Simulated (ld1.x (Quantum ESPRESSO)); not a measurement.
**What one change does to a pseudopotential (berkelium, ultrasoft)**

berkelium (Bk), ultrasoft, made with ld1.x (Quantum ESPRESSO) 7.5 (LDA (PZ), scalar-relativistic). Core [Xe] 4f14 5d10, reference 5f9 6s2 6p6 6d0 7s2 7p0. Waves: 6s (bound): rcut 2.00, rcutus 2.20 bohr; 7s (bound): rcut 2.00, rcutus 2.20 bohr; 6p (bound): rcut 2.20, rcutus 2.60 bohr; 7p (bound, empty): rcut 2.20, rcutus 2.60 bohr; 6d (bound, empty): rcut 3.70, rcutus 4.70 bohr; 6d channel at 4.45 Ry: rcut 3.70, rcutus 4.70 bohr; 5f (bound): rcut 0.90, rcutus 1.10 bohr; 5f channel at 0.9 Ry: rcut 0.90, rcutus 1.10 bohr. Local part: all-electron potential smoothed inside 2.90 bohr (lloc = -1). Core correction: Bessel-smoothed model core inside 0.65 bohr. Augmentation charge: PSQ, inside the norm-conserving radii.

All-electron outer shells of the reference configuration (LDA (PZ), scalar-relativistic, ld1.x):

```
shell  level (eV)  outermost node (bohr)  outermost maximum (bohr)
   5p     -252.33                   0.37                      0.64
   5d     -121.41                   0.39                      0.71
   6s      -54.72                   0.70                      1.21
   6p      -23.93                   0.80                      1.47
   7s       -4.14                   1.59                      3.28
   5f       -3.73                   0.39                      0.89
   6d       -1.08                   0.96                      2.43
   7p       -0.95                   2.08                      5.08
```

Change: waves 6s (bound): rcut 1.60, rcutus 1.70 bohr; 7s (bound): rcut 1.60, rcutus 1.70 bohr.

Cutoffs: the cutoffs (Ry, on a coarse ladder) from which the occupation-weighted sum of valence levels, in a spherical-Bessel basis at the reference potential, stays within 10 and 1 mRy of its value at 400 Ry; they do not see the model core or the augmentation charge, which bear on the density cutoff. Errors are all-electron minus pseudo energies relative to the spin-unpolarised reference configuration.

Q: What does the change do?

A: The potential gets neither clearly harder nor softer (160 Ry and 260 Ry → 160 Ry and 260 Ry); of the 9 tests that both files solve, the error grows in 0 and shrinks in 7 by more than 15 % and 0.3 meV (median size 20.4 → 9.8 meV); the range in which the s phases agree narrows (upper end 3.0 → 0.5); neither file shows a bound ghost. Less of the atom is replaced, so other configurations are described better.

```csv
quantity,base,changed
"cutoff, loose",160 Ry,160 Ry
"cutoff, tight",260 Ry,260 Ry
bound ghosts,none,none
"error for 5f9 6s2 6p6 6d0 7s1 7p0, meV [ΔE 6.79 eV]",-7.2,-5.1
"error for 5f9 6s2 6p6 6d0 7s0 7p0, meV [ΔE 19.23 eV]",-34,-17
"error for 5f8 6s2 6p6 6d0 7s0 7p0, meV [ΔE 44.08 eV]",-204,+9.8
"error for 5f9 6s2 6p6 6d0 7s0 7p1, meV [ΔE 11.15 eV]",-69,-5.6
"error for 5f9 6s2 6p6 6d0.5 7s1.5 7p0, meV [ΔE 1.53 eV]",-5.5,-1.8
"error for 5f9 6s2 6p6 6d0 7s1.5 7p0, meV [ΔE 2.72 eV]",-2.5,-2.4
"error for 5f9 6s1 6p6 6d0 7s2 7p0, meV [ΔE 60.21 eV]",-88,-43
"error for 5f9 6s2 6p6 6d0 7s2 7p0 (spin-polarised), meV [ΔE -3.06 eV]",+17,+12
"error for 5f9 6s2 6p6 6d0 7s1 7p0 (spin-polarised), meV [ΔE 3.40 eV]",-20,+21
s: phases at 5.11 bohr within 0.05 rad from the reference energy up to (Ry; the scan ends near 5),3.0,0.5
p: phases at 5.11 bohr within 0.05 rad from the reference energy up to (Ry; the scan ends near 5),1.3,1.3
d: phases at 5.11 bohr within 0.05 rad from the reference energy up to (Ry; the scan ends near 5),0.3,0.3
f: phases at 5.11 bohr within 0.05 rad from the reference energy up to (Ry; the scan ends near 5),n/a,n/a
lowest overlap eigenvalue by channel,"s 0.12, p 0.12, d 0.05, f 1.00","s 0.30, p 0.12, d 0.05, f 1.00"
```

Run times: of two timed runs behind this, the shorter took 4 s of wall time and the longer 4.8 s, on one thread (processor not recorded).
